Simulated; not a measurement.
Results at the PBE0-D4/def2-TZVP geometry: LUMO energy (PBE0/def2-TZVPP) 0.18 eV; LUMO energy (B3LYP/def2-TZVPP) -0.10 eV; LUMO energy (ωB97M-V/def2-TZVPP) 2.34 eV.

Each molecule was computed in one conformer, which needn't be the lowest.

Q: Which molecule gave them?
A. `[O]1[SiH2][GeH2]1`
B. `N=C(N)N`
C. `N[SiH2]C(=O)O`
D. `CCC(Cl)Cl`

A: D. The others give `[O]1[SiH2][GeH2]1`: -1.09, -1.32, 0.69; `N[SiH2]C(=O)O`: -0.52, -0.77, 1.70; `N=C(N)N`: 0.74, 0.35, 2.11.

B3LYP here is the variant with VWN-RPA as its local correlation; programs differ in this.

Wall-clock times of runs on species here: PBE0-D4/def2-TZVP vibrational analysis (3 runs), 70 s to 2.7 min each. They ran on 2 to 4 threads of Arm Neoverse V1 or Arm Neoverse V2. Shared hosts; development build.
